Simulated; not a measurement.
Values are calculated unless marked as measured or tabulated.
Np LXXVIII, 16 electrons, occupied as [Ne] 3s2 3p4. Level of theory: scalar-relativistic Kohn-Sham, SCAN, spin-polarised, spherical densities, finite nucleus; open shells are filled with parallel spins first (spin-orbit coupling, left out, can overturn this in heavy ions); meta-GGA in the generalised Kohn-Sham scheme; Fermi nuclear charge, rms radius 5.7436 fm (a radial shooting solver on a logarithmic mesh with Libxc functionals).

Normalised radial functions P(r) = r R(r), r in bohr:

```
   r/bohr * 2p down, o 3s down, + 3p down (the largest magnitude, 4.24, reaches the edge; | marks zero, & curves that meet)
0.0008225                             &   o
 0.001021                             &   o
 0.001267                             &    o
 0.001572                             +*   o
 0.001936                             +*    o
 0.002403                             |&    o
 0.002982                             |&     o
 0.003701                             |+*    o
 0.004557                             | +*    o
 0.005656                             | + *   o
 0.007019                             |  + * o
 0.008642                             |   + o*
  0.01073                             |    &    *
  0.01331                             | o    +     *
  0.01652                            o|        +      *
  0.02034                        o    |         +        *
  0.02525                     o       |          +           *
  0.03133                  o          |           +             *
  0.03889                 o           |         +                *
  0.04788                   o         |      +                  *
  0.05942                         o   | +                    *
  0.07375                       +     |   o             *
  0.09153                +            |           *o
   0.1127           +                 |      *           o
   0.1399          +                  |  *               o
   0.1736              +              |*             o
   0.2137                   +         *        o
   0.2652                        +    *   o
   0.3292                            +*o
   0.4086                             &
```

2p down: eigenvalue -25400 eV, 0 radial nodes, <r> = 0.0520 bohr, 90 % of the charge inside 0.0849 bohr. 3s down: eigenvalue -11614.2 eV, 2 radial nodes at r = 0.0153, 0.0661 bohr, <r> = 0.137 bohr, 90 % of the charge inside 0.200 bohr. 3p down: eigenvalue -10508.9 eV, 1 radial node at r = 0.0624 bohr, <r> = 0.138 bohr, 90 % of the charge inside 0.206 bohr.

Timing: the run behind this took 0.14 s (wall time) on one thread (processor not recorded).
